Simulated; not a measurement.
Which method gave which barrier?

Saddle point of C2H9AlOS, closed shell (C₂H₇AlO ([CH3][Al]([CH3])[OH]) + H₂S → CH₅AlOS ([CH3][Al]([OH])[SH]) + CH₄; bonds formed: C2–H5; dative contacts that become bonds: Al1–S6; bonds broken: Al1–C2, H5–S6), PBE0-D4/def2-TZVP structure:

Al1  (-0.454, -0.028, -0.073)
C2  (1.135, 1.068, 0.675)
C3  (-0.145, -0.697, -1.874)
O4  (-1.876, 0.744, 0.478)
H5  (0.781, -0.343, 1.272)
S6  (0.131, -1.754, 1.541)
H7  (1.286, 1.384, 1.711)
H8  (2.104, 0.851, 0.223)
H9  (0.726, 1.958, 0.171)
H10  (0.800, -1.242, -1.945)
H11  (-0.108, 0.119, -2.602)
H12  (-0.939, -1.380, -2.189)
H13  (-2.750, 0.523, 0.164)
H14  (-0.691, -1.204, 2.450)
(Å)

Computed with an electronic-structure code (basis: def2-TZVPP, with def2-QZVPP for the basis limit); correlated methods freeze the cores. Extrapolation: Hartree–Fock as exp(−7.88 √X), correlation as X^−2.97. Four methods, as single points on the PBE0-D4 structures, gave these electronic barriers from the start structure: 6.64, 14.01, 20.93, 29.98 kcal/mol.

(1) The methods were, in alphabetical order, BHLYP-D4, HF, PBE0-D4, SPW92. Which gave which? (A judgement: the text doesn't fix the answer.)

T1 diagnostic: at most 0.011.

Answers

(1) By the calculation: SPW92 6.64; PBE0-D4 14.01; BHLYP-D4 20.93; HF 29.98 kcal/mol. For comparison, CCSD(T) at an estimated basis limit (MP2 extrapolated from triple and quadruple zeta, plus CCSD(T) − MP2 in triple zeta) gives 18.33 kcal/mol.

Exchanges of this kind with a chalcogen hydride build sulfide and selenide films.

Labels in which every atom is bracketed show which atoms are joined, not bond orders.

For scale, one of the runs: CCSD(T)/def2-TZVPP, 303 basis functions, launched by `dft run in.yaml --threads 8 --pin off --events-out ev --progress --plain --max-ram 19148MiB`. Time: 2.6 min of wall clock on 8 CPU threads of an Arm Neoverse V2; the host was shared. Peak host memory: 10 GiB.
